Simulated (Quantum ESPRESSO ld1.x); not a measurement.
Cf+, configuration [Rn] 5f10 6d1 (not the ground configuration).

Method: Dirac Kohn-Sham, revPBE, spin-unpolarised, spherical densities, point nucleus; open shells fill j = l - 1/2 first; computed with ld1.x of Quantum ESPRESSO 7.5.

Energy parts (eV):
total: -900957
kinetic: 1150983
electron-nucleus: -2369598
Hartree: 332363
exchange-correlation: -14706

Orbitals (lengths in bohr, moments of r in powers of bohr):
orbital,occ.,eigenvalue (eV),<r^2>
1s1/2,2,-135462,0.0002170
2s1/2,2,-25926.8,0.003165
2p1/2,2,-25035.1,0.002151
2p3/2,4,-19761.9,0.003310
3s1/2,2,-6676.70,0.02055
3p1/2,2,-6274.22,0.01835
3p3/2,4,-5038.87,0.02440
3d3/2,4,-4423.73,0.01816
3d5/2,6,-4183.16,0.01975
4s1/2,2,-1765.18,0.09404
4p1/2,2,-1581.04,0.09314
4p3/2,4,-1248.82,0.1192
4d3/2,4,-962.775,0.1167
4d5/2,6,-903.253,0.1247
4f5/2,6,-526.439,0.1142
4f7/2,8,-510.128,0.1179
5s1/2,2,-405.340,0.3888
5p1/2,2,-330.702,0.4168
5p3/2,4,-246.401,0.5341
5d3/2,4,-138.386,0.6533
5d5/2,6,-125.883,0.7024
6s1/2,2,-61.2092,1.911
6p1/2,2,-39.4401,2.417
6p3/2,4,-26.6319,3.441
5f5/2,6,-10.0432,1.757
5f7/2,4,-8.4407,1.942
6d3/2,1,-5.9843,11.34
6d5/2,0,-5.4496,13.26

The highest occupied level is 6d3/2 at -5.984 eV. Summed over all electrons, <r^2> = 66.73 bohr^2, which gives a Langevin (diamagnetic) susceptibility term of -52.9 x 10^-6 cm^3/mol. The density falls to 0.001 e/bohr^3 at r = 4.16 bohr.

The run behind this took 1.8 s of wall time on one thread (processor not recorded).
